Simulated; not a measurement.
The numbers below are computed, except where a source is named.
The chromium ion Cr4+, 20 electrons, occupied as [Ar] 3d2 (the NIST ground configuration). Code: a radial shooting solver on a logarithmic mesh with Libxc functionals. Model: scalar-relativistic Kohn-Sham, PBE, spin-polarised, spherical densities, finite nucleus; open shells are filled with parallel spins first; Fermi nuclear charge, rms radius 3.6452 fm.

Unscreened Slater integrals over Kohn-Sham orbitals (cm^-1). They are taken over the spin-up orbitals.

| integral | value |
|---|---|
| F0(3d,3d) | 197460 |
| F2(3d,3d) | 94739 |
| F4(3d,3d) | 59652 |
| F0(3d,3p) | 205720 |
| F2(3d,3p) | 99800 |
| G1(3d,3p) | 123100 |
| G3(3d,3p) | 75659 |
| F0(3d,3s) | 210040 |
| G2(3d,3s) | 94733 |
| F0(3d,2p) | 268430 |
| F2(3d,2p) | 52581 |
| G1(3d,2p) | 38806 |
| G3(3d,2p) | 22016 |
| F0(3p,3p) | 216240 |
| F2(3p,3p) | 109100 |
| F0(3p,3s) | 220830 |
| G1(3p,3s) | 147040 |
| F0(3p,2p) | 292650 |
| F2(3p,2p) | 58790 |
| G0(3p,2p) | 23157 |
| G2(3p,2p) | 24171 |
| F0(3s,3s) | 225850 |
| F0(3s,2p) | 299690 |
| G1(3s,2p) | 25018 |
| F0(2p,2p) | 771400 |
| F2(2p,2p) | 362470 |

Derived for the open shells (J is the average intra-shell exchange parameter used in DFT+U). 3d: Racah B = F2/49 - 5 F4/441 = 1257 cm^-1, C = 35 F4/441 = 4734 cm^-1, C/B = 3.77, F4/F2 = 0.630, J = (F2 + F4)/14 = 11030 cm^-1.

The calculation behind this took 0.12 s on one thread (processor not recorded).
